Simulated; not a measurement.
Values are calculated unless marked as measured or tabulated.
All-electron atom: the holmium ion Ho2+ in [Kr] 4d10 4f11 5s2 5p5.75 5f0.25 (fractional occupations, a model configuration). Level of theory: scalar-relativistic Kohn-Sham, TASK exchange with Perdew-Wang LDA correlation, spin-unpolarised, spherical densities, finite nucleus; meta-GGA in the generalised Kohn-Sham scheme; Fermi nuclear charge, rms radius 5.2022 fm (a radial shooting solver on a logarithmic mesh with Libxc functionals).

Local quantities along the radius. ELF = 1/(1 + alpha^2) is the electron localisation function; alpha = (tau - tau_W)/tau_unif compares the Pauli kinetic energy density with that of the uniform gas. tau is taken from the large components.

r (bohr)    ELF    alpha
0.001038  0.999  0.02386
0.001452  0.999  0.02517
0.002016  0.999  0.02770
0.002798  0.999  0.03220
0.003916  0.998  0.04044
0.005436  0.997  0.05547
0.007546  0.993  0.08579
0.01048   0.977   0.1545
0.01466   0.898   0.3362
0.02035   0.617   0.7878
0.02825   0.339    1.395
0.03953   0.450    1.107
0.05487   0.712   0.6358
0.07617   0.680   0.6862
0.1066    0.360    1.332
0.148     0.523   0.9552
0.2054    0.736   0.5986
0.2852    0.348    1.370
0.399     0.442    1.123
0.5539    0.714   0.6336
0.769     0.452    1.102
1.076     0.372    1.298
1.494     0.591   0.8327
2.074     0.411    1.197
2.902     0.036    5.161
4.028     0.000    81.18
5.592     0.001    38.09
7.762     0.002    23.56
10.86     0.001    36.37
15.08     0.000    133.9

On this mesh the ELF has minima near r = 0.028, 0.11, 0.34, 0.91 bohr, which separate the shells, and maxima near 0.065 (0.74), 0.21 (0.74), 0.55 (0.71), 1.5 (0.59).

Run time: the calculation behind this took 0.26 s of wall time on one thread of Intel Xeon Platinum 8259CL. The host was shared with other jobs.
